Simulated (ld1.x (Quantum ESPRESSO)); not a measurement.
Pseudopotential generation for Cm (Z = 96): PAW, PBE, scalar-relativistic.

ld1.x (Quantum ESPRESSO) 7.5 input, shortened:

```
&input
   title='Cm', zed=96., rel=1, dft='PBE', iswitch=3,
   config='[Rn] 5f6.5 6d1.5 7s2 7p0'
 /
 &inputp
   pseudotype=3, lpaw=.true., tm=.true., lloc=-1, rcloc=1.85,
   nlcc=.true., new_core_ps=.true., rcore=1.50,
   which_augfun='BESSEL', rmatch_augfun=1.75
 /
8
6S  1  0   2.00   0.00  1.90  2.05  0.0
7S  2  0   2.00   0.00  1.90  2.05  0.0
6P  2  1   6.00   0.00  2.15  2.30  0.0
7P  3  1   0.00   0.00  2.15  2.30  0.0
6D  3  2   1.50   0.00  2.15  3.00  0.0
6D  3  2   0.00   3.75  2.15  3.00  0.0
5F  4  3   6.50   0.00  1.75  1.85  0.0
5F  4  3   0.00   2.00  1.75  1.85  0.0
 &test
   configts(1)='5f6.5 6s2 6p6 6d1.5 7s2 7p0'
 /
```

All-electron outer shells of the reference configuration (PBE, scalar-relativistic, ld1.x):

```csv
shell,level (eV),outermost node (bohr),outermost maximum (bohr)
5p,-250.06,0.38,0.65
5d,-123.48,0.40,0.73
6s,-57.69,0.71,1.23
6p,-27.17,0.82,1.47
5f,-8.68,0.40,0.91
7s,-4.75,1.59,3.19
6d,-2.45,0.98,2.19
7p,-1.16,2.03,4.70
```

Calculated quality:

- Cutoffs needed: 45 Ry and 70 Ry (the cutoffs (Ry, on a coarse ladder) from which the occupation-weighted sum of valence levels, in a spherical-Bessel basis at the reference potential, stays within 10 and 1 mRy of its value at 400 Ry)
- Ghost test: no extra level below or beside the all-electron valence levels (s, p, d, f tested) (spherical-Bessel basis up to 400 Ry, 20 bohr box)
- Configuration tests: test run stopped at test 4 of 7 (negative rho)
- Lowest eigenvalue of the overlap operator: 0.08 (p channel)

Generation and tests took about 2.6 s on one core of a shared server CPU.
